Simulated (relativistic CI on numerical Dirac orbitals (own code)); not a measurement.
Energy levels of Es⁵⁷⁺

Computed by Dirac-Coulomb-Breit CI, separate exchange-only KLI orbitals for each configuration, model QED (radiative potential, 1s self-energy scaled to tabulated hydrogen-like ionisation energies), unscaled Slater integrals (own radial code, finite nucleus).

Configuration list (outside the closed core [Ar] 3d10): 4s2 4p6 4d6, 4s2 4p6 4d5 4f, 4s2 4p5 4d7, 4s2 4p5 4d6 4f, 4s 4p6 4d7, 4s 4p6 4d6 4f, 4s2 4p6 4d5 5s, 4s2 4p6 4d4 4f 5s, 4s2 4p6 4d5 5d, 4s2 4p6 4d5 6s, 4s 4p6 4d6 5s, 4p6 4d8, 4p5 4d9, 4p5 4d8 4f, 4s2 4p6 4d4 5s2, 4s2 4p6 4d3 4f 5s2, 4s2 4p5 4d4 4f 5s2, 4s 4p6 4d4 4f 5s2. Double excitations out of closed p, d and f shells are left out; levels of such configurations are missing from the list, as are those of other unlisted configurations, and high levels can miss mixing partners.

The lowest level is 4s2 4p6 4d6 3F_4, with 42 % of that term; Hund's rules for 4s2 4p6 4d6 give 5D with J = 4, of which the calculation keeps J, while another term leads.

```
No.   Configuration  Term  J  E (cm⁻¹)   %  Landé g  jj configuration (%)
  1     4s2 4p6 4d6    3F  4         0  42    1.215          4d5/2^2 (99)
  2     4s2 4p6 4d6    3P  2     41211  36    1.230          4d5/2^2 (99)
  3     4s2 4p6 4d6    3P  0    148233  58                   4d5/2^2 (97)
  4     4s2 4p6 4d6    5D  3    629406  55    1.313  4d3/2^3 4d5/2^3 (99)
  5     4s2 4p6 4d6    5D  4    631592  46    1.187  4d3/2^3 4d5/2^3 (99)
  6     4s2 4p6 4d6    5D  1    656721  41    1.213  4d3/2^3 4d5/2^3 (99)
  7     4s2 4p6 4d6    3G  5    672619  62    1.128  4d3/2^3 4d5/2^3 (99)
  8     4s2 4p6 4d6    3H  6    672976  63    1.096  4d3/2^3 4d5/2^3 (99)
  9     4s2 4p6 4d6    3F  2    711098  46    1.002  4d3/2^3 4d5/2^3 (99)
 10     4s2 4p6 4d6    3D  3    719708  33    1.066  4d3/2^3 4d5/2^3 (99)
 11     4s2 4p6 4d6    3P  0    760518  55           4d3/2^3 4d5/2^3 (97)
 12     4s2 4p6 4d6    3P  1    792428  73    1.283  4d3/2^3 4d5/2^3 (99)
 13     4s2 4p6 4d6    1G  4    793503  49    1.050  4d3/2^3 4d5/2^3 (99)
 14     4s2 4p6 4d6    3F  3    799674  58    1.058  4d3/2^3 4d5/2^3 (99)
 15     4s2 4p6 4d6    1D  2    800848  28    1.121  4d3/2^3 4d5/2^3 (97)
 16     4s2 4p6 4d6    5D  2   1288077  66    1.420  4d3/2^2 4d5/2^4 (99)
 17     4s2 4p6 4d6    5D  0   1303282  66           4d3/2^2 4d5/2^4 (99)
 18     4s2 4p6 4d6    3H  4   1317154  41    1.106  4d3/2^2 4d5/2^4 (99)
 19     4s2 4p6 4d6    5D  3   1330006  36    1.201  4d3/2^2 4d5/2^4 (98)
 20     4s2 4p6 4d6    3H  5   1339137  62    1.087  4d3/2^2 4d5/2^4 (99)
 21     4s2 4p6 4d6    1I  6   1356053  63    1.052  4d3/2^2 4d5/2^4 (99)
 22     4s2 4p6 4d6    3F  3   1375544  43    0.991  4d3/2^2 4d5/2^4 (99)
 23     4s2 4p6 4d6    3D  1   1380331  51    0.977  4d3/2^2 4d5/2^4 (98)
 24     4s2 4p6 4d6    1G  4   1394330  48    1.037  4d3/2^2 4d5/2^4 (99)
 25     4s2 4p6 4d6    3F  2   1401848  35    1.048  4d3/2^2 4d5/2^4 (99)
 26     4s2 4p6 4d6    3F  2   1466423  62    0.912  4d3/2^2 4d5/2^4 (99)
 27     4s2 4p6 4d6    3F  4   1486416  62    1.157  4d3/2^2 4d5/2^4 (99)
 28     4s2 4p6 4d6    1D  2   1571534  72    1.028  4d3/2^2 4d5/2^4 (99)
 29     4s2 4p6 4d6    1S  0   1668295  77           4d3/2^2 4d5/2^4 (98)
 30     4s2 4p6 4d6    3P  1   1985639  57    1.492    4d3/2 4d5/2^5 (99)
 31     4s2 4p6 4d6    1G  4   2047544  33    1.033    4d3/2 4d5/2^5 (99)
 32     4s2 4p6 4d6    3P  2   2075906  27    1.165    4d3/2 4d5/2^5 (99)
 33     4s2 4p6 4d6    3F  3   2086138  36    1.066    4d3/2 4d5/2^5 (99)
 34  4s2 4p6 4d5 4f   3H°  4   2502751  21    1.029      4d5/2 4f5/2 (98)
 35  4s2 4p6 4d5 4f   3G°  3   2519092  20    1.054      4d5/2 4f5/2 (97)
 36  4s2 4p6 4d5 4f   3F°  2   2539224  25    1.014      4d5/2 4f5/2 (97)
 37  4s2 4p6 4d5 4f   3H°  5   2566373  19    1.060      4d5/2 4f5/2 (94)
 38  4s2 4p6 4d5 4f   3D°  1   2575435  24    1.088      4d5/2 4f5/2 (95)
 39  4s2 4p6 4d5 4f   3P°  0   2590312  44               4d5/2 4f5/2 (97)
 40     4s2 4p6 4d6    3P  0   2718083  62                   4d5/2^6 (99)
 41  4s2 4p6 4d5 4f   3F°  4   2734661  24    1.179      4d5/2 4f7/2 (88)
 42  4s2 4p6 4d5 4f   3H°  6   2748828  22    1.204      4d5/2 4f7/2 (72)
 43  4s2 4p6 4d5 4f   3D°  2   2756912  17    1.209      4d5/2 4f7/2 (70)
 44     4s2 4p5 4d7   3G°  5   2770694  25    1.191  4p3/2^3 4d5/2^3 (55)
 45     4s2 4p5 4d7   3D°  3   2790034  26    1.200  4p3/2^3 4d5/2^3 (55)
```

Energies count from the lowest computed level; ° marks odd parity. Filled j subshells are mostly left out of the jj labels.

The mean weight of the leading LS term, summed over parents, in these 45 levels is 45 %, and that of the leading jj configuration (from the same eigenvectors) 95 %, so jj coupling describes them better and the LS labels are nominal.

At this charge energies of transitions that change n are usually good to better than 1 %, and those within a shell (Δn = 0) to a few per cent.

LS names give the leading component of a level, which can be under half, so a name can repeat, a term be missing and a line seem to break the LS rules.

Cost: the run behind this took 7.4 s of wall time on one thread of Intel Xeon 6975P-C (Granite Rapids). The host was shared with other jobs.
